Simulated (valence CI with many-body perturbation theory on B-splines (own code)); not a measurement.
# Level structure of At³⁴⁺

Method: configuration interaction combined with many-body perturbation theory (CI+MBPT): five valence electrons over a frozen Dirac-Fock core [Kr] 4d10, radial functions for each j: 7 s, 7 p, 7 d, 7 f, 4 g, 2 h, with the one-electron correlation potential Σ1 (screened to all orders), the two-electron term Σ2, the three-electron term Σ3, Breit, model QED; selected single and double excitations, second order for the rest, scaled by the run's own slope (own B-spline code, finite nucleus).

No measured spectrum was set against this ion. As an estimate, large intervals hold to a few tenths of a per cent, small ones and those within an open d or f shell to about a per cent. Among the levels kept, up to 960 cm⁻¹ of a level comes from second order outside the variational space, and about a tenth of that is noise between levels of different J, which matters for small intervals. Only levels of the ground parity were solved; by the run's estimate the other parity begins above the list, which can be wrong where configurations are misplaced.

Levels 1 to 45 of 194, with energies above the lowest level, (4f5/2^5) J=5/2. "Leading %" is the weight of the configuration and term that name the level; weights of strongly mixed levels are sums over their largest components and can fall short. In the jj column 3d3/2^4 stands for four electrons in 3d with j = 3/2. Lifetimes count E1, E2, E3, M1 and M2 decay at the calculated energies, and are blank where another channel may lead or the interval is too uncertain; long ones can be off by a factor of two.

```
No.  Configuration  Term     J  E (cm⁻¹)  Leading %  Lifetime       g              Leading jj
  1            4f5   4G°   5/2       0.0         36             0.603          4f5/2^5 (82 %)
  2            4f5   6H°   7/2     40721         61    281 μs   0.913    4f5/2^4 4f7/2 (85 %)
  3            4f5   6H°   5/2     52707         28    285 μs   0.966    4f5/2^4 4f7/2 (75 %)
  4            4f5   6F°   3/2     57197         47    532 μs   0.886    4f5/2^4 4f7/2 (89 %)
  5            4f5   6F°   1/2     63807         62   40.6 ms  -0.343    4f5/2^4 4f7/2 (75 %)
  6            4f5   6H°   9/2     66398         63    910 μs   1.043    4f5/2^4 4f7/2 (52 %)
  7            4f5   2L°  15/2     79409         22             1.019    4f5/2^4 4f7/2 (92 %)
  8            4f5   6H°  11/2     80343         44   6.93 ms   1.082    4f5/2^4 4f7/2 (59 %)
  9            4f5   6F°   7/2     82620         44    547 μs   1.219    4f5/2^4 4f7/2 (50 %)
 10            4f5   4I°  13/2     87246         26   53.4 ms   1.074    4f5/2^4 4f7/2 (68 %)
 11            4f5   6F°   9/2    100470         36   1.66 ms   1.231    4f5/2^4 4f7/2 (54 %)
 12            4f5   6F°   5/2    110070         49    111 μs   1.152  4f5/2^3 4f7/2^2 (71 %)
 13            4f5   4G°  11/2    116030         25    803 μs   1.200    4f5/2^4 4f7/2 (46 %)
 14            4f5   4I°   9/2    119870         41    109 μs   0.951  4f5/2^3 4f7/2^2 (72 %)
 15            4f5   4M°  15/2    120600         32    322 μs   1.090  4f5/2^3 4f7/2^2 (85 %)
 16            4f5   4P°   5/2    121760         24    117 μs   1.165  4f5/2^3 4f7/2^2 (60 %)
 17            4f5   4F°   3/2    122720         57    121 μs   0.685  4f5/2^3 4f7/2^2 (85 %)
 18            4f5   4K°  11/2    125570         36    230 μs   1.057  4f5/2^3 4f7/2^2 (62 %)
 19            4f5   4L°  13/2    125640         40    302 μs   1.024  4f5/2^3 4f7/2^2 (63 %)
 20            4f5   2P°   1/2    135020         63    123 μs   0.355  4f5/2^3 4f7/2^2 (72 %)
 21            4f5   6P°   3/2    137110         41    660 μs   1.831    4f5/2^4 4f7/2 (49 %)
 22            4f5   4M°  17/2    137350         58    298 μs   1.013  4f5/2^3 4f7/2^2 (97 %)
 23            4f5   4G°   7/2    138100         30    168 μs   1.000  4f5/2^3 4f7/2^2 (73 %)
 24            4f5   2G°   7/2    146100         34    123 μs   0.937  4f5/2^3 4f7/2^2 (56 %)
 25            4f5   4G°   9/2    152980         36    412 μs   1.031  4f5/2^3 4f7/2^2 (89 %)
 26            4f5   4L°  15/2    153050         52    432 μs   1.000  4f5/2^3 4f7/2^2 (89 %)
 27            4f5   4I°   9/2    153460         29    171 μs   1.034  4f5/2^3 4f7/2^2 (42 %)
 28            4f5   4M°  19/2    155360         45   7.83 ms   1.046  4f5/2^3 4f7/2^2 (85 %)
 29            4f5   4H°  11/2    158640         28    425 μs   1.087  4f5/2^3 4f7/2^2 (74 %)
 30            4f5   2N°  21/2    160270         44    669 ms   1.057  4f5/2^3 4f7/2^2 (91 %)
 31            4f5   4G°   5/2    162010         29    126 μs   0.914  4f5/2^3 4f7/2^2 (46 %)
 32            4f5   4K°  13/2    162200         56    469 μs   0.965  4f5/2^3 4f7/2^2 (86 %)
 33            4f5   2M°  17/2    163340         43   29.3 ms   1.010  4f5/2^3 4f7/2^2 (93 %)
 34            4f5   4F°   5/2    166550         45    243 μs   1.081  4f5/2^3 4f7/2^2 (63 %)
 35            4f5   4I°  13/2    167210         34    303 μs   1.076  4f5/2^3 4f7/2^2 (88 %)
 36            4f5   4P°   3/2    168750         28    262 μs   1.268  4f5/2^3 4f7/2^2 (49 %)
 37            4f5   4D°   7/2    168940         34    258 μs   1.399  4f5/2^3 4f7/2^2 (65 %)
 38            4f5   4F°   9/2    175350         26    172 μs   1.087  4f5/2^3 4f7/2^2 (72 %)
 39            4f5   6H°  15/2    175480         29    136 μs   1.103  4f5/2^2 4f7/2^3 (47 %)
 40            4f5   2I°  11/2    177950         24    235 μs   1.042  4f5/2^3 4f7/2^2 (40 %)
 41            4f5   4G°   5/2    181080         33    108 μs   1.135  4f5/2^3 4f7/2^2 (73 %)
 42            4f5   4I°  11/2    183190         41   81.3 μs   0.997  4f5/2^2 4f7/2^3 (62 %)
 43            4f5   4G°   7/2    184680         45    119 μs   1.022  4f5/2^3 4f7/2^2 (66 %)
 44            4f5   6H°  13/2    185860         28   87.5 μs   1.053  4f5/2^2 4f7/2^3 (58 %)
 45            4f5   2P°   3/2    189310         22    272 μs   1.364  4f5/2^3 4f7/2^2 (83 %)
```

Where two levels of one J and parity lie close, their mixing, g and order are uncertain.

The ionisation energy to 4f4 5I_4 of the next ion comes out as 1368.6 eV (NIST: 1380 ± 70 eV (theoretical)). All 194 levels together are meant to be complete up to 490080 cm⁻¹.

The calculation behind this needed 6.6 min on one thread of Intel Xeon at 2.3 GHz. The host was shared with other jobs.
